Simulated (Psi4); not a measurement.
rhodium atom (Rh), quartet (core potentials on Rh).

Psi4 was given this input:
```
memory 2 GB

molecule {
0 4
Rh    0.00000000    0.00000000    0.00000000
}

set {
  basis def2-svp
  reference uks
}

energy('blyp')
print_variables()
```

What does this run give for the number of basis functions, <S^2>, total energy, dipole moment?


```yaml
number_of_basis_functions: 31
"<S^2>": 3.750
total_energy: -110.421927 Ha
dipole_moment: 0.00 D
```

These values belong to the state on which the SCF converged, which isn't shown to be the lowest.
